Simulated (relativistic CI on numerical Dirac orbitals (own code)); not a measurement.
## Energy levels of Rn LXXVIII

Computed by Dirac-Coulomb-Breit CI, KLI orbitals optimised for each configuration, QED by a radiative potential, unscaled Slater integrals (own radial code, finite nucleus).

CI space (outside the closed core 1s2): 2s2 2p5, 2s 2p6, 2s2 2p4 3s, 2p6 3s, 2s2 2p4 3p, 2p6 3p, 2s2 2p4 3d, 2p6 3d, 2s 2p5 3s, 2s 2p5 3p, 2s 2p5 3d, 2s2 2p4 4s, 2s2 2p4 4p, 2s2 2p4 4d, 2s2 2p4 4f, 2s2 2p3 3s2. Levels of other configurations are missing.

The lowest level is 2s2 2p5 2P°_3/2, with 100 % of that term; Hund's rules for 2s2 2p5 give 2P° with J = 3/2, in agreement.

```tsv
No.	Configuration	Term	J	E (Ry)	%	Next component (%)	Landé g	jj configuration (%)
1	2s2 2p5	2P°	3/2	0.00	100		1.285	2p3/2^3 (100)
2	2s2 2p5	2P°	1/2	207.17	100		0.596	2p1/2 2p3/2^4 (100)
3	2s 2p6	2S	1/2	252.12	100		1.933	2s (100)
4	2s2 2p4 3s	4P	5/2	841.29	68	32 2D	1.426	2p3/2^2 3s (100)
5	2s2 2p4 3s	2P	3/2	842.30	56	33 2D	1.151	2p3/2^2 3s (100)
6	2s2 2p4 3s	2S	1/2	847.33	66	23 4P	1.976	2p3/2^2 3s (100)
7	2s2 2p4 3p	4P°	3/2	854.19	31	26 2P°	1.421	2p3/2^2 3p1/2 (100)
8	2s2 2p4 3p	2D°	5/2	854.26	37	26 4D°	1.160	2p3/2^2 3p1/2 (100)
9	2s2 2p4 3p	2P°	1/2	859.86	74	19 4D°	0.638	2p3/2^2 3p1/2 (100)
10	2s2 2p4 3p	4D°	7/2	912.89	67	33 2F°	1.299	2p3/2^2 3p3/2 (100)
11	2s2 2p4 3p	2D°	5/2	912.92	51	39 4P°	1.297	2p3/2^2 3p3/2 (100)
12	2s2 2p4 3p	2P°	1/2	913.01	51	37 2S°	1.258	2p3/2^2 3p3/2 (100)
13	2s2 2p4 3p	2P°	3/2	917.44	48	28 2D°	1.296	2p3/2^2 3p3/2 (100)
14	2s2 2p4 3p	2P°	3/2	919.85	71	12 4D°	1.308	2p3/2^2 3p3/2 (100)
15	2s2 2p4 3d	4D	3/2	925.95	32	31 2D	1.168	2p3/2^2 3d3/2 (100)
16	2s2 2p4 3d	2F	7/2	926.02	38	29 2G	1.073	2p3/2^2 3d3/2 (100)
17	2s2 2p4 3d	4D	5/2	926.09	32	28 2F	1.121	2p3/2^2 3d3/2 (99)
18	2s2 2p4 3d	4P	1/2	926.44	52	25 2P	1.716	2p3/2^2 3d3/2 (100)
19	2s2 2p4 3d	2D	3/2	931.82	70	17 4F	0.799	2p3/2^2 3d3/2 (99)
20	2s2 2p4 3d	2F	7/2	939.07	50	40 4D	1.224	2p3/2^2 3d5/2 (100)
21	2s2 2p4 3d	4F	9/2	939.08	67	33 2G	1.229	2p3/2^2 3d5/2 (100)
22	2s2 2p4 3d	2P	1/2	940.38	63	21 2S	1.121	2p3/2^2 3d5/2 (100)
23	2s2 2p4 3d	2D	5/2	942.51	52	20 4P	1.198	2p3/2^2 3d5/2 (99)
24	2s2 2p4 3d	2P	3/2	942.58	47	32 2D	1.193	2p3/2^2 3d5/2 (99)
25	2s2 2p4 3d	2D	5/2	946.01	70	10 4D	1.180	2p3/2^2 3d5/2 (100)
26	2s2 2p4 3s	4P	3/2	1049.68	88	11 2P	1.639	2p1/2 2p3/2^3 3s (100)
27	2s2 2p4 3s	2P	1/2	1050.56	67	33 4P	1.287	2p1/2 2p3/2^3 3s (100)
28	2s2 2p4 3s	2D	5/2	1051.11	68	32 4P	1.281	2p1/2 2p3/2^3 3s (100)
29	2s2 2p4 3s	2D	3/2	1051.74	66	33 2P	0.926	2p1/2 2p3/2^3 3s (100)
30	2s2 2p4 3p	4P°	1/2	1062.01	51	27 4D°	1.744	2p1/2 2p3/2^3 3p1/2 (100)
```

Energies count from the lowest computed level; ° marks odd parity. Filled j subshells are mostly left out of the jj labels.

The mean weight of the leading LS term, summed over parents, in these 30 levels is 61 %, and that of the leading jj configuration (from the same eigenvectors) 100 %, so jj coupling describes them better and the LS labels are nominal.

At this charge energies of transitions that change n are usually good to better than 1 %, and those within a shell (Δn = 0) to a few per cent.

LS names give the leading component of a level, which can be under half, so a name can repeat, a term be missing and a line seem to break the LS rules.

Run time: the calculation behind this needed 0.42 s (wall time) on one thread (processor not recorded).
